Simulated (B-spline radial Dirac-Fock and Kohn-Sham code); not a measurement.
Elastic scattering of 182 eV electrons by the free moscovium atom

Calculated with a radial finite-basis atomic code, using relativistic (Dirac) partial waves in the static field of the Dirac-Fock atom with Furness-McCarthy exchange, without polarisation or absorption potentials. Below a few hundred eV the neglected polarisation potential matters, most of all at small angles.

```csv
θ (°),dσ/dΩ (Å²/sr),Sherman function
0,48.8,0.000
10,21.8,0.015
20,4.04,0.069
30,0.698,0.108
40,0.177,-0.258
50,0.0450,-0.932
60,0.0679,-0.001
70,0.0653,0.057
80,0.0566,-0.543
90,0.125,-0.467
100,0.130,-0.393
110,0.0273,-0.591
120,0.0390,0.580
130,0.178,0.250
140,0.150,0.245
150,0.00379,0.835
160,0.234,-0.131
170,0.900,-0.036
180,1.29,0.000
```

Q: What integrated cross sections go with this distribution?

A: The total elastic cross section is 8.16 Å², the first transport cross section 1.76 Å² and the second, weighted with (3/2) sin²θ, 1.66 Å². The mean deflection is ⟨1 − cos θ⟩ = 0.215, and 10 % of the collisions scatter beyond 90°.

On this grid of angles the cross section has minima near 50°, 80°, 110°, 150°, from interference among the few low partial waves with large phase shifts.

Phase shifts modulo π (rad) for κ = −1 to −5: 0.803, 1.063, 1.445, 1.355, 0.411.
